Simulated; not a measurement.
Input (wB97X-V/def2-TZVPD):

Input:
```yaml
crystal:
  periodic: [false, false, false]
  atoms:
    - {symbol: C, position_ang: [-1.79943925, -0.19554981, -0.30553247]}
    - {symbol: C, position_ang: [-0.51248260, -0.03502748, 0.50256221]}
    - {symbol: C, position_ang: [0.78164241, 0.06731417, -0.37023331]}
    - {symbol: O, position_ang: [1.90548821, 0.20653768, 0.30822573]}
    - {symbol: H, position_ang: [-1.75734433, -1.09873935, -0.92416679]}
    - {symbol: H, position_ang: [-1.93721244, 0.65229267, -0.98554235]}
    - {symbol: H, position_ang: [-2.69584437, -0.26564432, 0.32170343]}
    - {symbol: H, position_ang: [-0.55987408, 0.86668066, 1.12501284]}
    - {symbol: H, position_ang: [-0.38022345, -0.88223410, 1.18631418]}
    - {symbol: H, position_ang: [0.54328338, 0.91190750, -1.10595370]}
    - {symbol: H, position_ang: [0.72498623, -0.85698583, -1.04395209]}
basis:
  gaussian:
    orbitals: def2-TZVPD
hamiltonian:
  xc: {name: wB97X-V}
total_charge: -1
output: {forces: true}
```

Output:

```
WARN dft: RAYON_NUM_THREADS=4 ignored (pool sized by the plan → 4); use --threads N
Functional definition: wB97X-V
integrals: 0.14 GiB planned
1063 factors; their error is unknown
integrals: 0.18 GiB planned
440 factors; integrals over basis functions are off by at most 1.8e-5 eV
mean field: 1.50 GiB planned
mean field evaluation 1: about -5269.5346 eV, gradient 3.6e1 eV
mean field evaluation 2: about -5268.7155 eV, gradient 4.6e1 eV
mean field evaluation 4: about -5272.2993 eV, gradient 1.8e0 eV
mean field evaluation 8: about -5272.3198 eV, gradient 6.3e-2 eV
mean field evaluation 16: about -5272.2903 eV, gradient 2.1e-4 eV
mean field -5272.29032805 eV, -193.7530958693 hartree, gradient 7.8e-5 eV, S^2 0.000000; 0 other end points of the search recorded, 0 dependent functions left out
the calculation of the forces begins
reference -5272.29032558 eV, -193.7530957784 hartree; 17, 17 occupied and 197, 197 virtual orbitals, 1063 factors
Total energy: -5272.29032558 eV, -193.7530957784 hartree
Atom 0 at    -1.799439    -0.195550    -0.305532 Å, force     0.084996     0.007929    -0.022886 eV/Å
Atom 1 at    -0.512483    -0.035027     0.502562 Å, force     0.116241     0.010225    -0.048945 eV/Å
Atom 2 at     0.781642     0.067314    -0.370233 Å, force    -0.751323    -0.091476    -0.407952 eV/Å
Atom 3 at     1.905488     0.206538     0.308226 Å, force     0.422552     0.051539     0.232069 eV/Å
Atom 4 at    -1.757344    -1.098739    -0.924167 Å, force     0.004165    -0.062891    -0.036869 eV/Å
Atom 5 at    -1.937212     0.652293    -0.985542 Å, force    -0.008430     0.059718    -0.041166 eV/Å
Atom 6 at    -2.695844    -0.265644     0.321703 Å, force    -0.026046    -0.000658     0.057570 eV/Å
Atom 7 at    -0.559874     0.866681     1.125013 Å, force    -0.009751     0.060954     0.042209 eV/Å
Atom 8 at    -0.380223    -0.882234     1.186314 Å, force     0.002529    -0.058590     0.046399 eV/Å
Atom 9 at     0.543283     0.911907    -1.105954 Å, force     0.089608    -0.057242     0.092200 eV/Å
Atom 10 at     0.724986    -0.856986    -1.043952 Å, force     0.075460     0.080492     0.087372 eV/Å
Dipole moment:    -1.391869    -0.148713    -0.163726 e Å
```
